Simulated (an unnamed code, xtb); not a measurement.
## Isomers of CH6ClGaSn in order of energy

3 gas-phase structures of CH6ClGaSn, found in a search over its isomers (lower ones may exist). Each was relaxed with GFN2-xTB:

A. `[CH3][SnH2][GaH][Cl]`, a singlet
B. `[CH3][Ga]([Cl])[SnH3]`, a singlet
C. a singlet given by its coordinates

C (Å):

```xyz
10

C     0.4058    2.2770   -2.0364
Cl    0.3414    3.2507    1.4840
Ga    0.3867    1.8657   -0.0625
Sn    0.4323   -0.8651    1.0565
H     1.2598    2.9099   -2.2980
H     0.4759    1.3397   -2.5937
H    -0.5068    2.8009   -2.3386
H    -0.8694    0.5529    0.4019
H     1.6888    0.6027    0.4276
H     0.4590   -1.4083   -0.6429
```

Close contacts (Å): C1–Ga3 2.02, Cl2–Ga3 2.08, Ga3–Sn4 2.95, C1–H5 1.09, C1–H6 1.09, C1–H7 1.09, Ga3–H8 1.88, Ga3–H9 1.88, Sn4–H8 2.03, Sn4–H9 2.03, Sn4–H10 1.78.

Q: Make a reasoned guess at their ranking by r2SCAN-D4/def2-SVP single-point energy.

A: Calculated order at r2SCAN-D4/def2-SVP: B (0.000), C (0.029), A (0.186) eV. Less than 1 kcal/mol parts B and C, so the order within that pair means little.

Energies above the lowest of each column, in eV; the last columns are at PBE0-D3(BJ)/def2-SVP geometries:

```csv
structure,GFN2-xTB,HF/STO-3G,r2SCAN-D4/def2-SVP,PBE0-D3(BJ)/def2-SVP,CCSD(T)/def2-SVP + ΔMP2/def2-TZVPP
B,0.475,0.029,0.000,0.000,0.015
C,0.000,2.949,0.029,0.050,0.000
A,0.714,0.000,0.186,0.230,0.204
```

CCSD(T)/def2-SVP + ΔMP2/def2-TZVPP puts C lowest, with B within 1 kcal/mol; HF/STO-3G picks A. CCSD(T)/def2-SVP + ΔMP2/def2-TZVPP orders those it was run on as C (0.000), B (0.015), A (0.204) eV. Less than 1 kcal/mol parts C and B, so the order within that pair means little. Flexible structures stand in one conformer each, not always the lowest. Atoms past krypton carry core potentials in the def2 sets, without spin–orbit terms. ΔMP2 is the change of the MP2 energy from the smaller to the larger basis.

Programs: unnamed code, xtb 6.7.1.

Wall-clock times with 10 atoms in the input: unnamed code (18 runs), 0.62 s to 2.8 min each. They ran on 2 threads of Intel Xeon 6975P-C (Granite Rapids). Each time covers all that its run computed. The hosts were shared with other jobs. The unnamed code was a development build.
